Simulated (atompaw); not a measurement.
## Building the PAW (atompaw) potential for thorium (PBE, scalar-relativistic).

| Quantity | Value |
| --- | --- |
| Element | Th |
| Generator | atompaw 4.2.0.5 |
| Type | PAW |
| Functional | PBE |
| Relativity | scalar-relativistic |
| Frozen core | [Xe] 4f14 5d10 |
| Valence charge | 12 |
| Reference configuration | 5f0 6s2 6p6 6d2 7s1 7p0 (charge +1) |
| Partial waves | 6s (bound): rc 2.50 bohr; 7s (bound): rc 2.00 bohr; 6p (bound): rc 2.05 bohr; 7p (bound, empty): rc 3.00 bohr; 6d (bound): rc 3.00 bohr; 6d channel at 0.3 Ry: rc 3.00 bohr; 5f (bound, empty): rc 2.05 bohr; 5f channel at 2.7 Ry: rc 2.05 bohr |
| Local potential | ultrasoft scheme with l = 4 at 0 Ry, radius 2.70 bohr |
| Core correction | smooth core density matched at 2.40 bohr |
| Augmentation charge | besselshape compensation charge, radius 2.65 bohr; PAW radius 3.00 bohr; waves and projectors: custom rrkj gramschmidtortho |

- Cutoffs needed: 15 Ry and 25 Ry (the cutoffs (Ry, on a coarse ladder) from which the occupation-weighted sum of valence levels, in a spherical-Bessel basis at the reference potential, stays within 10 and 1 mRy of its value at 400 Ry) The cutoffs count occupied waves only; the empty 5f level needs 30 Ry at the loose tolerance.
- Ghost test: no extra level below or beside the all-electron valence levels (s, p, d, f tested) (spherical-Bessel basis up to 400 Ry, 20 bohr box)
- Lowest eigenvalue of the overlap operator: 0.10 (p channel)
- Overlap eigenvalues printed by atompaw (projector basis): 0.00126, 0.143, 0.227, 0.637, 0.978, 2.35, 3.39, 27.7
- Share of each valence orbital outside the PAW sphere: 6s 1 %, 7s 74 %, 6p 5 %, 7p 92 %, 6d 40 %, 5f 5 %

Timing: the atompaw run behind this needed 15 s of wall time on one thread (processor not recorded).
